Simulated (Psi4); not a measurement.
FK, charge +1, doublet, at the geometry of the source list (a state made from the parent by changing its charge; the spin is typed, not shown lowest).

Psi4 was given this input:
```
memory 2 GB

molecule mol {
1 2
  K    -0.539800   -0.445200   -0.729200
  F     0.539800    0.445200    0.729200
}

set basis def2-svpd
set reference uks
set scf_type pk
set puream true
set d_convergence 1e-8
set dft_radial_points 99
set dft_spherical_points 590

energy('r2scan')
print_variables()
```

**Question.** Give the <S^2> at the level R2SCAN/def2-SVPD (Psi4).

**Answer.** 0.752

**Question.** What is the computed total energy (R2SCAN/def2-SVPD)?

**Answer.** -699.220632 Ha

These values belong to the state on which the SCF converged, which isn't shown to be the lowest.
